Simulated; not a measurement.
Harmonic frequencies (cm⁻¹) at PBE0-D4/def2-TZVP from the program: 80, 153, 205, 271, 324, 412, 464, 515, 771, 819, 834, 888, 923, 946, 2203, 2227, 2258, 3920.

Each molecule was computed in one conformer, which needn't be the lowest.

**Question.** Which molecule is it?
A. `[OH][GeH][GeH3]`•
B. `O[SiH](F)[SiH2]`•
C. `[SiH2][S][GeH3]`•
D. `[CH3][GeH][SeH]`•

**Answer.** B.

Wall-clock times of runs on species here: PBE0-D4/def2-TZVP vibrational analysis (4 runs), 35 s to 2.3 min each. They ran on 4 threads of various AMD EPYC, Arm Neoverse and Intel Xeon processors. Shared hosts; development build.
